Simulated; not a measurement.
Species: the hassium ion Hs6+. Configuration: [Hg] 5f14 6p5.75 6d2 6f0.25 (fractional occupations, a model configuration). Calculated with a radial shooting solver on a logarithmic mesh with Libxc functionals: scalar-relativistic Kohn-Sham, LDA (Slater exchange, Perdew-Wang correlation), spin-unpolarised, spherical densities, finite nucleus; Fermi nuclear charge, rms radius 5.97 fm (estimated from 0.836 A^(1/3) + 0.57 fm).

X-ray form factor f0, the Fourier transform of the density (f0(0) = 102):

sin(theta)/lambda (1/angstrom),f0 (electrons)
0.05,101.261
0.1,99.148
0.15,95.929
0.2,91.946
0.25,87.531
0.3,82.964
0.4,74.135
0.5,66.362
0.6,59.826
0.8,49.824
1,42.662
1.25,36.147
1.5,31.151
2,23.308

The calculation behind this took 0.15 s on one thread (processor not recorded).
